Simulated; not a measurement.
Values are calculated unless marked as measured or tabulated.
Minus the highest occupied eigenvalue as an estimate of the ionisation energy, Rb to Rb19+. The LB94 potential has the -1/r tail that LDA and GGA lack but no energy functional. Code: a radial shooting solver on a logarithmic mesh with Libxc functionals. Model: scalar-relativistic Kohn-Sham, LB94 model potential, spin-polarised, spherical densities, finite nucleus; open shells are filled with parallel spins first (spin-orbit coupling, left out, can overturn this in heavy ions); Fermi nuclear charge, rms radius 4.2036 fm.

species      configuration     HOMO  -e(HOMO) (eV)  <r> (bohr)  IE, NIST (eV)       kind
Rb                [Kr] 5s1    5s up          4.890        4.59          4.177       exp.
Rb+                   [Kr]       4p         27.635        1.71         27.290       exp.
Rb2+     [Ar] 3d10 4s2 4p5  4p down         40.072        1.62         39.247  semi-emp.
Rb3+     [Ar] 3d10 4s2 4p4  4p down         53.524        1.55           52.2  semi-emp.
Rb4+     [Ar] 3d10 4s2 4p3    4p up         68.859        1.51           68.4     theory
Rb5+     [Ar] 3d10 4s2 4p2    4p up         83.868        1.46             83     theory
Rb6+     [Ar] 3d10 4s2 4p1    4p up         99.662        1.41          98.67  semi-emp.
Rb7+         [Ar] 3d10 4s2       4s         136.80        1.26          132.8  semi-emp.
Rb8+         [Ar] 3d10 4s1    4s up         155.66        1.23         150.63       exp.
Rb9+             [Ar] 3d10       3d         274.81       0.512          277.1       exp.
Rb10+             [Ar] 3d9  3d down         314.30       0.498            313     theory
Rb11+             [Ar] 3d8  3d down         355.46       0.486            356     theory
Rb12+             [Ar] 3d7  3d down         398.22       0.474            400     theory
Rb13+             [Ar] 3d6  3d down         442.51       0.463            443     theory
Rb14+             [Ar] 3d5    3d up         498.04       0.450            502     theory
Rb15+             [Ar] 3d4    3d up         546.41       0.440            550     theory
Rb16+             [Ar] 3d3    3d up         596.29       0.431            601     theory
Rb17+             [Ar] 3d2    3d up         647.62       0.422            654     theory
Rb18+             [Ar] 3d1    3d up         700.34       0.414            706     theory
Rb19+                 [Ar]       3p         857.99       0.449            857  semi-emp.

Reference values: NIST Atomic Spectra Database (exp. = measured, semi-emp. = semi-empirical, theory = theoretical value adopted there). Open shells are spherical and high-spin; term and fine-structure splittings are not resolved.

Timing: 20 timed runs behind this needed 0.07 to 2.5 s of wall time each (median 0.1 s), on one thread (processor not recorded).
